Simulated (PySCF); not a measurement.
Geometry (Å), atoms numbered from 1 in this order:
```xyz
29

C     3.122   -0.642   -1.457
Si    2.177   -0.245    0.113
C     3.351   -0.143    1.570
Se    1.144    1.790   -0.210
Si   -0.989    1.214    0.447
C    -2.128    2.504   -0.316
C    -1.131    1.211    2.320
Si   -1.150   -0.947   -0.429
C    -0.971   -0.950   -2.300
C    -2.648   -1.948    0.112
Se    0.675   -1.922    0.589
H     3.834    0.165   -1.692
H     2.437   -0.762   -2.308
H     3.685   -1.579   -1.328
H     2.811    0.139    2.485
H     4.128    0.613    1.376
H     3.843   -1.115    1.735
H    -1.888    3.509    0.064
H    -2.029    2.519   -1.412
H    -3.176    2.283   -0.061
H    -0.846    2.191    2.733
H    -2.164    0.985    2.633
H    -0.464    0.445    2.743
H    -1.879   -0.541   -2.773
H    -0.809   -1.972   -2.675
H    -0.117   -0.323   -2.599
H    -3.567   -1.513   -0.311
H    -2.739   -1.960    1.208
H    -2.569   -2.989   -0.239
```

Geometry: PBE0-D3(BJ)/def2-SVP; GIAO shifts from PySCF 2.14.0 with density-fitted response routines, gas phase, non-relativistic, averaged over equivalent atoms.

At PBE0/pcSseg-1 (346 basis functions, 3.2 min wall time on 1 thread of an Arm Neoverse V1, shared host):
```tsv
atoms	δ (ppm)
C1/C3	12.2
C6/C7/C9/C10	1.1
Si2	56.6
Si5/Si8	23.3
Se4/Se11	-418.0
H12/H13/H14/H15/H16/H17	0.65
H18/H19/H20/H21/H22/H23/H24/H25/H26/H27/H28/H29	0.48
```

Referencing at the same level of theory: TMS for 13C (σ = 184.41 ppm) and 29Si (σ = 351.99 ppm) and 1H (σ = 31.27 ppm); Me2Se for 77Se (σ = 1769.71 ppm).

Predict the values at mPW1PW91/pcSseg-1 on the same geometry.

Answers


| atoms | δ at mPW1PW91/pcSseg-1 | change |
| --- | --- | --- |
| C1/C3 | 12.1 | -0.1 |
| C6/C7/C9/C10 | 1.2 | +0.1 |
| Si2 | 57.3 | +0.7 |
| Si5/Si8 | 23.9 | +0.6 |
| Se4/Se11 | -425.1 | -7.1 |
| H12/H13/H14/H15/H16/H17 | 0.65 | +0.00 |
| H18/H19/H20/H21/H22/H23/H24/H25/H26/H27/H28/H29 | 0.48 | +0.00 |

δ = σ(ref) − σ, references computed at the same level: 13C (183.54 ppm) and 29Si (350.83 ppm) and 1H (31.32 ppm) against TMS; Me2Se for 77Se (1759.66 ppm).

The largest change is at Se4/Se11 (selenium bonded to 2 Si, in a 5-membered ring). Cost: 346 basis functions, 3 min wall time on 1 thread of an Arm Neoverse V1, shared host.

Relativistic effects, spin–orbit coupling among them, are left out; they matter for Se and for the light atoms bonded to it.
